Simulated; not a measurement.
In(H)2(OH)(HOMe) (CH7InO2), SMILES CO.[OH][InH2] (of its parts, which are bonded in the computed structure), neutral, multiplicity 1.

The structure is a stationary point at B3LYP-D3(BJ)/def2-SVP. The structure was generated by enumeration; whether it is a known compound was not checked. The def2 effective core potentials stand for the cores of In; spin–orbit coupling is left out.

Two levels are set side by side: PBE/def2-SVPD and CAM-B3LYP/def2-SVPD. Energy differences of separate SCF runs at the same geometry; the states with an electron removed or added have multiplicity 2 and 2. Differences are taken from unrounded values.

```csv
quantity,CAM-B3LYP
vertical ionisation energy (eV),9.96
vertical singlet–triplet gap (eV),5.98
```

### Question
What does PBE give, and how far is it from CAM-B3LYP? (An estimate is asked for; the answer gives what the named calculation found.)

### Answer

```
quantity                            PBE  PBE minus CAM-B3LYP
---------------------------------  ----  -------------------
vertical ionisation energy (eV)    9.21                -0.75
vertical singlet–triplet gap (eV)  5.17                -0.81
```
